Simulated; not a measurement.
Question: Ac25+, configuration [Kr] 4d10 4f14 5s2 5p2. All-electron calculation, scalar-relativistic Kohn-Sham, exchange-only LDA, spin-polarised, spherical densities, point nucleus; open shells are filled with parallel spins first (spin-orbit coupling, left out, can overturn this in heavy ions). Program: a radial shooting solver on a logarithmic mesh with Libxc functionals. Some entries of the table are withheld. Estimate them.

orbital  occ.  eigenvalue (hartree)  r(max) (bohr)  <r^2> (bohr^2)
1s up       1             -3957.541       0.008610       0.0002870
1s down     1             -3957.517       0.008610       0.0002870
2s up       1             -749.7113        0.05078        0.004306
2s down     1             -749.6973        0.05078        0.004306
2p up       3             -633.3133        0.04303        0.003790
2p down     3             -633.2944        0.04303        0.003790
3s up       1             -203.9530         0.1434         0.02756
3s down     1             -203.9375         0.1434         0.02756
3p up       3             -171.3558         0.1454         0.02920
3p down     3             -171.3389         0.1454         0.02920
3d up       5             -141.7380         0.1186         0.02423
3d down     5             -141.7218         0.1186         0.02423
4s up       1             -67.19873         0.3193          0.1272
4s down     1             -67.17123         0.3194          0.1271
4p up       3             -56.45725         0.3395          0.1467
4p down     3             -56.42575         0.3395          0.1465
4d up       5             -45.20797            (1)          0.1590
4d down     5             -45.17124            (2)          0.1586
4f up       7             -33.12344         0.2974          0.1565
4f down     7             -33.08315         0.2973          0.1557
5s up       1             -30.08401            (3)          0.4890
5s down     1             -29.90298            (4)          0.4870
5p up       2             -26.31951         0.7044             (5)
5p down     0             -26.12152         0.7027             (6)

Answer: 
(1) 4d up r(max) (bohr): 0.3422
(2) 4d down r(max) (bohr): 0.3422
(3) 5s up r(max) (bohr): 0.6483
(4) 5s down r(max) (bohr): 0.6467
(5) 5p up <r^2> (bohr^2): 0.5760
(6) 5p down <r^2> (bohr^2): 0.5746

Cost: the run behind this took 0.28 s on one thread (processor not recorded).
